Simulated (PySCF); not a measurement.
Electronic structure of Rn²⁺ (radon, charge +2) at the UHF level

Configuration: [Xe] 4f14 5d10 6s2 6p4, high-spin 3P determinant. All numbers are calculated (PySCF 2.14, the spin-free X2C one-electron Hamiltonian (Gaussian nucleus), in ANO-RCC-VTZP).

* Total energy: -23553.896326 hartree
* One-electron energy: -32071.0359 hartree
* Hartree (Coulomb) energy: 8940.5415 hartree
* Exchange energy: -423.4019 hartree
* ⟨S²⟩: 2.0085
* ⟨L²⟩: 2.036
* Sum of ⟨r⟩: 46.15 bohr
* Sum of ⟨r²⟩: 56.39 bohr²
* Traceless quadrupole moment −½Σ⟨3z² − r²⟩ along its main axis: -2.12 e·bohr²
* Langevin diamagnetic susceptibility: -44.7 ×10⁻⁶ cm³/mol

```
shell  electrons  mean orbital energy (hartree)  spread (hartree)  rms radius, mean of both spins (bohr)
 1s α          1                    -3636.88497                 0                                 0.0169
 1s β          1                    -3636.88138                 0                                 0.0169
 2s α          1                     -668.95885                 0                                 0.0683
 2s β          1                     -668.95794                 0                                 0.0683
 2p α          3                     -570.90071           0.00263                                 0.0635
 2p β          3                     -570.89779           0.00113                                 0.0635
 3s α          1                     -167.48629                 0                                  0.174
 3s β          1                     -167.48336                 0                                  0.174
 3p α          3                     -139.22749           0.00616                                  0.178
 3p β          3                     -139.22301           0.00047                                  0.178
 3d α          5                     -110.43379           0.00525                                  0.163
 3d β          5                     -110.43233           0.00357                                  0.163
 4s α          1                      -42.04395                 0                                  0.379
 4s β          1                      -42.03767                 0                                  0.379
 4p α          3                      -32.59417           0.01151                                  0.404
 4p β          3                      -32.58656           0.00183                                  0.404
 4d α          5                      -21.63230           0.01096                                  0.427
 4d β          5                      -21.62890           0.00767                                  0.427
 4f α          7                       -9.80074           0.01192                                  0.442
 4f β          7                       -9.79801           0.00934                                  0.442
 5s α          1                       -9.15112                 0                                  0.821
 5s β          1                       -9.13257                 0                                  0.821
 5p α          3                       -6.27897           0.02373                                  0.924
 5p β          3                       -6.26114           0.00004                                  0.924
 5d α          5                       -2.82673           0.02878                                   1.14
 5d β          5                       -2.80945           0.01250                                   1.14
 6s α          1                       -1.81061                 0                                   1.96
 6s β          1                       -1.62494                 0                                   1.96
 6p α          3                       -1.11655           0.06000                                   2.39
 6p β          1                       -1.03533                 0                                   2.39
```

Spin-orbit coupling is strong in this species (close to jj coupling), so the high-spin LS determinant is a model state, not a physical level.

Densities and radii are taken from the X2C orbitals without a picture-change correction, which distorts them close to the nucleus.

Spin-orbit constants ζ (cm⁻¹) from the X2C one-electron operator on these orbitals: bare nucleus, nucleus screened by l(l+1)(2l+1)/3 electrons, and screened by the Breit-Pauli mean field of the electrons.

```tsv
shell	bare	screened nucleus	mean field
2p	13480000	13160000	n/a
3p	3083000	3011000	n/a
3d	468200	413800	n/a
4p	771900	753900	n/a
4d	106100	93790	n/a
4f	23590	15910	n/a
5p	153100	149600	n/a
5d	15520	13710	n/a
6p	20000	19530	n/a
```

To first order the Landé constant is A = -9767 cm⁻¹, so the lowest level has J = 2 and lies 1.21 eV below the centre of the term. This holds in LS coupling only, and this species is close to jj coupling.
